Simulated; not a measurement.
The numbers below are computed, except where a source is named.
All-electron atom: W46+ in [Ar] 3d9.75 4d0.25 (fractional occupations, a model configuration).

Level of theory: non-relativistic Kohn-Sham, SCAN, spin-unpolarised, spherical densities, point nucleus; meta-GGA in the generalised Kohn-Sham scheme; relativity is left out, which matters for an element this heavy (a radial shooting solver on a logarithmic mesh with Libxc functionals).

Energy parts (Ry):
total: -27619.3807
kinetic: 27616.2632
electron-nucleus: -59984.9135
Hartree: 5190.8781
exchange-correlation: -441.6085

Orbitals (lengths in bohr, moments of r in powers of bohr; r(90%) holds 90 % of the orbital's charge):
[
 {"orbital": "1s", "occ.": "2", "eigenvalue (Ry)": "-4864.023", "r(90%)": "0.0364", "<1/r>": "73.45", "<r>": "0.02047", "<r^4>": "7.909e-07"},
 {"orbital": "2s", "occ.": "2", "eigenvalue (Ry)": "-941.7397", "r(90%)": "0.132", "<1/r>": "17.29", "<r>": "0.08623", "<r^4>": "0.0001273"},
 {"orbital": "2p", "occ.": "6", "eigenvalue (Ry)": "-910.1125", "r(90%)": "0.118", "<1/r>": "17.30", "<r>": "0.07296", "<r^4>": "0.00008006"},
 {"orbital": "3s", "occ.": "2", "eigenvalue (Ry)": "-336.4193", "r(90%)": "0.310", "<1/r>": "6.823", "<r>": "0.2139", "<r^4>": "0.003960"},
 {"orbital": "3p", "occ.": "6", "eigenvalue (Ry)": "-322.0039", "r(90%)": "0.302", "<1/r>": "6.761", "<r>": "0.2039", "<r^4>": "0.003492"},
 {"orbital": "3d", "occ.": "9.75", "eigenvalue (Ry)": "-295.9652", "r(90%)": "0.273", "<1/r>": "6.665", "<r>": "0.1781", "<r^4>": "0.002295"},
 {"orbital": "4d", "occ.": "0.25", "eigenvalue (Ry)": "-152.0898", "r(90%)": "0.571", "<1/r>": "3.358", "<r>": "0.3943", "<r^4>": "0.04544"}
]

The highest occupied level is 4d at -2069.3 eV. Virial ratio -V/T = 2.00011.

The run behind this took 0.08 s of wall time on one thread (processor not recorded).
